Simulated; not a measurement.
Results of a calculation; reference values are marked as such.
The caesium ion Cs+, 54 electrons, occupied as [Kr] 4d10 5s2 5p5.5 5d0.5 (fractional occupations, a model configuration). Level of theory: Dirac Kohn-Sham, LDA (Slater exchange, Perdew-Zunger correlation), spin-unpolarised, spherical densities, finite nucleus; open shells fill j = l - 1/2 first; Fermi nuclear charge, rms radius 4.8041 fm (a radial shooting solver on a logarithmic mesh with Libxc functionals).

Normalised radial functions P(r) = r R(r) (large component), r in bohr:

```
   r/bohr * 5p3/2 (the largest magnitude, 0.795, reaches the edge; | marks zero)
0.0009108                             *
 0.001234                             *
 0.001673                             *
 0.002249                             *
 0.003048                             *
 0.004131                             *
 0.005599                             *
 0.007527                             |*
   0.0102                             |*
  0.01383                             |*
  0.01874                             | *
  0.02539                             |  *
  0.03414                             |    *
  0.04627                             |     *
  0.06271                             |     *
  0.08499                             |   *
   0.1143                             *
   0.1549                        *    |
   0.2099                    *        |
   0.2844                       *     |
   0.3855                             |   *
   0.5183                             |            *
   0.7024                             |          *
    0.952                          *  |
     1.29         *                   |
    1.735  *                          |
    2.351      *                      |
    3.186                *            |
    4.318                        *    |
    5.852                            *|
    7.868                             *
    10.66                             *
```

5p3/2: eigenvalue -19.457 eV, 3 radial nodes at r = 0.116, 0.347, 0.900 bohr, <r> = 2.08 bohr, 90 % of the charge inside 3.06 bohr.

Cost: the run behind this took 0.18 s on one thread of Arm Neoverse N1. The host was shared with other jobs.
